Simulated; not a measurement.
One change: `C[Te]C(F)(F)F` becomes `C=C(F)C(F)(F)F`.

PBE0-D4/def2-TZVP geometries, multiplicity 1.

Elements past krypton have def2 core potentials.

| property | `C[Te]C(F)(F)F` |
| --- | --- |
| HOMO energy (PBE/def2-TZVPP) / eV | -5.40 |
| HOMO energy (PBE0/def2-TZVPP) / eV | -6.52 |
| HOMO–LUMO gap (B3LYP/def2-TZVPP) / eV | 4.78 |
| HOMO energy (ωB97M-V/def2-TZVPP) / eV | -8.68 |
| size of the dipole moment (PBE/def2-TZVPP) / D | 2.06 |
| size of the dipole moment (B3LYP/def2-TZVPP) / D | 2.31 |

(1) Give the same properties after the change, and the shifts. (An estimate is asked.)

Answers

(1) Computed: 
```csv
property,`C=C(F)C(F)(F)F`,shift
HOMO energy (PBE/def2-TZVPP) / eV,-7.22,-1.82
HOMO energy (PBE0/def2-TZVPP) / eV,-8.55,-2.03
HOMO–LUMO gap (B3LYP/def2-TZVPP) / eV,7.34,2.56
HOMO energy (ωB97M-V/def2-TZVPP) / eV,-10.85,-2.17
size of the dipole moment (PBE/def2-TZVPP) / D,1.89,-0.17
size of the dipole moment (B3LYP/def2-TZVPP) / D,2.11,-0.20
```

With PBE0 the HOMO falls by 2.03 eV and the LUMO rises by 0.55 eV, so the gap widens by about 2.58 eV. PBE moves the HOMO by -1.82 eV and ωB97M-V by -2.17 eV. Dipoles are sizes alone; their direction can turn.

B3LYP here is the variant with VWN-RPA as its local correlation; programs differ in this.

Spin–orbit coupling is left out; it splits and shifts lone-pair levels of the heavy atoms by tenths of an eV.

Positive LUMOs are unbound, so they and the gaps depend on the basis.

Wall times of runs on species here (9 atoms): PBE0-D4/def2-TZVPP single point (2 runs), 2.5 to 3.4 s each; B97M-V/def2-TZVPP single point (2 runs), 6 to 10 s each; wB97M-V/def2-TZVPP single point (2 runs), 8 to 13 s each; PBE0-D4/def2-TZVP relaxation (2 runs), 22 to 33 s each; PBE0-D4/def2-TZVP vibrational analysis (2 runs), 1.9 to 3.3 min each. They ran on 4 threads of Arm Neoverse V1 (where recorded). Some hosts were shared with other jobs. The program was a development build.
